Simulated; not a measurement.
Born–Oppenheimer molecular dynamics of C2H10OSi2 (15 atoms, charge 0, multiplicity 1). It starts at the highest image of a converged band. Of that band: Neighbouring images differ by up to 1.7 eV, so the band resolves the path poorly. A vibrational analysis at the climbing image gives one clearly imaginary mode, 696i cm⁻¹: a first-order saddle point.

The calculation used RKS LDA/STO-3G.

| Property | Result |
| --- | --- |
| ensemble | NVE (velocity Verlet) |
| time step | 0.5 fs |
| steps asked | 200 |
| starting velocities drawn for | 300 K |
| seed | 7683 |

First frame:

```xyz
15
Properties=species:S:1:pos:R:3
C -2.172 -0.736 -0.944
C -0.866 -0.332 -0.238
O 0.188 -0.077 -1.239
Si 1.903 -0.197 -0.357
Si 1.656 0.955 1.577
H -2.033 -1.673 -1.506
H -2.967 -0.888 -0.196
H -2.491 0.052 -1.644
H -0.544 -1.130 0.471
H -1.012 0.600 0.354
H 0.882 -1.123 -1.225
H 2.563 0.818 -1.193
H 1.111 2.294 1.420
H 0.807 0.278 2.539
H 2.952 1.109 2.211
```

What does the run give?

All steps were run.

```
steps done                                               : 200
time covered                                             : 100 fs
mean temperature over the second half                    : 239 K
spread of the potential energy over the second half      : 5.0 meV per atom
mean potential energy of the second half above the start : 6.9 meV per atom
```

The conserved energy stayed within 0.24 meV per atom of its start (net change 0.16 meV per atom), so the integration is sound. A run of 0.1 ps of so small a system gives no equilibrium averages. The orbitals stay closed-shell, which can raise the energy where a bond breaks towards radicals; this wasn't checked here. Limits of this set-up: minimal basis.

What happens to the structure?

The step under study would form O3–H11 and break Si4–H11. These pairs go: O3–H11 1.25 → 1.03 Å, Si4–H11 1.63 → 2.46 Å. In the last frame they stand as after the step (other bonds may differ from the relaxed reactants and products). It ends as one piece, C2H10OSi2. Pairs count as bonded within 1.25 times the sum of covalent radii (0.12 Å more for H–H). This is one draw of velocities; another would differ in detail.

How do temperature and energy run in time?


| time (fs) | T (K) | potential energy less start (eV) | conserved less start (meV/atom) |
| --- | --- | --- | --- |
| 0.0 | 300 | 0.000 | 0.00 |
| 5.0 | 180 | 0.203 | 0.07 |
| 10.0 | 188 | 0.189 | 0.10 |
| 15.0 | 251 | 0.085 | 0.12 |
| 20.0 | 296 | 0.007 | 0.06 |
| 25.0 | 271 | 0.050 | 0.08 |
| 30.0 | 229 | 0.120 | 0.08 |
| 35.0 | 185 | 0.195 | 0.14 |
| 40.0 | 248 | 0.089 | 0.11 |
| 45.0 | 267 | 0.057 | 0.11 |
| 50.0 | 292 | 0.016 | 0.11 |
| 55.0 | 270 | 0.053 | 0.14 |
| 60.0 | 180 | 0.205 | 0.18 |
| 65.0 | 147 | 0.259 | 0.18 |
| 70.0 | 285 | 0.026 | 0.13 |
| 75.0 | 283 | 0.030 | 0.15 |
| 80.0 | 224 | 0.130 | 0.20 |
| 85.0 | 163 | 0.234 | 0.21 |
| 90.0 | 203 | 0.165 | 0.16 |
| 95.0 | 245 | 0.095 | 0.14 |
| 100.0 | 253 | 0.082 | 0.16 |

Run time: 6.5 min on 1 thread of Arm Neoverse V2 (shared host), peak memory 0.098 GiB.
